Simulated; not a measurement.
All-electron atom: As6+ in [Ar] 3d9.

All-electron calculation, scalar-relativistic Kohn-Sham, PBE, spin-polarised, spherical densities, finite nucleus; open shells are filled with parallel spins first; Fermi nuclear charge, rms radius 4.0968 fm. Program: a radial shooting solver on a logarithmic mesh with Libxc functionals.

Energy parts (hartree):
| part | energy |
|---|---|
| total | -2250.12831 |
| kinetic | 2293.74465 |
| electron-nucleus | -5325.10743 |
| Hartree | 862.02595 |
| exchange-correlation | -80.79149 |

Orbitals (lengths in bohr, moments of r in powers of bohr; <r^-3> diverges for s and p1/2; r(90%) holds 90 % of the orbital's charge):
orbital	occ.	eigenvalue (hartree)	r(90%)	<r^-3>
1s up	1	-434.4206	0.0813	-
1s down	1	-434.4206	0.0813	-
2s up	1	-58.37200	0.314	-
2s down	1	-58.33788	0.313	-
2p up	3	-51.64317	0.289	1106
2p down	3	-51.61769	0.289	1107
3s up	1	-10.58798	0.880	-
3s down	1	-10.53275	0.881	-
3p up	3	-8.49385	0.924	158.5
3p down	3	-8.43917	0.926	157.9
3d up	5	-5.03985	1.04	18.47
3d down	4	-4.98395	1.04	18.36

The highest occupied level is 3d down at -135.62 eV. For comparison, the ionisation energy in NIST's Atomic Spectra Database is 147 eV (theoretical). In exact Kohn-Sham theory the highest level is minus the ionisation energy, but local and semilocal functionals leave it too shallow, through self-interaction and a potential that decays too fast; potentials with the right tail come closer. Spin moment in Bohr magnetons: 1.

The run behind this took 0.18 s of wall time on one thread (processor not recorded).
